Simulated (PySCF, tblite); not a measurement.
Isomers of C2H12Si4. Level: GFN2-xTB in tblite, geometry and Hessian alike; calculated harmonic values, unscaled, isolated species. This tight-binding method is rough: wavenumbers can miss measured ones by several per cent, in bad cases by 10 to 20. Modes of hydrogen on silicon can be 10 to 20 % off. One conformer each.

Electronic energies: PBE0/pcSseg-1 single points on the GFN2-xTB geometries (PySCF, gas phase).

```tsv
SMILES	electronic energy, lowest = 0 (kJ/mol)
[SiH3]C[Si@H]1C[SiH2][SiH2]1	75.2
C[C@H]1[SiH2][Si@@H]([SiH3])[SiH2]1	106.7
C[C@H]1[SiH2][Si@H]([SiH3])[SiH2]1	106.1
C[Si@@H]1[SiH2]C[Si@H]1[SiH3]	67.2
C[Si@@H]1[SiH2]C[SiH2][SiH2]1	5.8
C1[SiH2]C[SiH2][SiH2][SiH2]1	0.0
C[Si@@H]1[SiH2]C[Si@@H]1[SiH3]	68.6
[SiH3]C[SiH]1[SiH2]C[SiH2]1	82.4
```

Q: How do GFN2-xTB zero-point energies change the relative energies?

A: 
```tsv
SMILES	ZPE (kJ/mol)	of it from modes above 1550 cm⁻¹	electronic (kJ/mol)	with ZPE, lowest = 0 (kJ/mol)	lowest mode (cm⁻¹)	rings
C1[SiH2]C[SiH2][SiH2][SiH2]1	312.3	174.7	0.0	0.0	52	1
C[Si@@H]1[SiH2]C[SiH2][SiH2]1	317.2	180.5	5.8	10.6	39	1
C[Si@@H]1[SiH2]C[Si@H]1[SiH3]	314.1	180.9	67.2	68.9	21	1
C[Si@@H]1[SiH2]C[Si@@H]1[SiH3]	314.1	181.0	68.6	70.4	26	1
[SiH3]C[Si@H]1C[SiH2][SiH2]1	308.5	176.2	75.2	71.4	36	1
[SiH3]C[SiH]1[SiH2]C[SiH2]1	308.4	176.0	82.4	78.5	39	1
C[C@H]1[SiH2][Si@H]([SiH3])[SiH2]1	311.5	175.8	106.1	105.2	10i	1
C[C@H]1[SiH2][Si@@H]([SiH3])[SiH2]1	311.7	175.7	106.7	106.1	11	1
```

The zero-point energies span 8.8 kJ/mol, from `[SiH3]C[SiH]1[SiH2]C[SiH2]1` to `C[Si@@H]1[SiH2]C[SiH2][SiH2]1`. Slightly imaginary modes are left out of the zero-point energy: `C[C@H]1[SiH2][Si@H]([SiH3])[SiH2]1` 10.3i cm⁻¹. The order is unchanged.

Q: And how do the electronic energies of GFN2-xTB itself compare?

A: `C1[SiH2]C[SiH2][SiH2][SiH2]1` 0.0; `C[Si@@H]1[SiH2]C[SiH2][SiH2]1` 44.6; `C[Si@@H]1[SiH2]C[Si@H]1[SiH3]` 90.3; `C[Si@@H]1[SiH2]C[Si@@H]1[SiH3]` 88.5; `[SiH3]C[Si@H]1C[SiH2][SiH2]1` 69.2; `[SiH3]C[SiH]1[SiH2]C[SiH2]1` 69.1; `C[C@H]1[SiH2][Si@H]([SiH3])[SiH2]1` 75.9; `C[C@H]1[SiH2][Si@@H]([SiH3])[SiH2]1` 75.2 kJ/mol, lowest = 0. Against the energies above, taken from the same isomer `C1[SiH2]C[SiH2][SiH2][SiH2]1`, the largest difference is 38.8 kJ/mol.

Q: What do entropy and thermal enthalpy add at 298.15 K and 1 bar (rigid rotor, harmonic oscillator, one conformer each)?

A: 
```tsv
SMILES	point group	symmetry number	S (J/(mol K))	H − H(0) (kJ/mol)	ZPE + H − H(0) − TS (kJ/mol)
C1[SiH2]C[SiH2][SiH2][SiH2]1	Cs	1	420.1	31.30	218.4
C[Si@@H]1[SiH2]C[SiH2][SiH2]1	C1	1	437.5	33.38	220.1
C[Si@@H]1[SiH2]C[Si@@H]1[SiH3]	C1	1	468.9	35.48	209.8
[SiH3]C[Si@H]1C[SiH2][SiH2]1	C1	1	447.1	33.58	208.8
[SiH3]C[SiH]1[SiH2]C[SiH2]1	C1	1	449.4	33.72	208.1
```

Not tabulated: `C[Si@@H]1[SiH2]C[Si@H]1[SiH3]` (lowest mode only 21 cm⁻¹); `C[C@H]1[SiH2][Si@H]([SiH3])[SiH2]1` (lowest mode only 10i cm⁻¹); `C[C@H]1[SiH2][Si@@H]([SiH3])[SiH2]1` (lowest mode only 11 cm⁻¹).

Wall time of the runs with 18 atoms in the input: PBE0/pcSseg-1 NMR shielding in PySCF (8 runs), 49 s to 1.8 min each. They ran on one thread of various Arm Neoverse and Intel Xeon processors. Each time covers all that its run computed. The hosts were shared with other jobs.
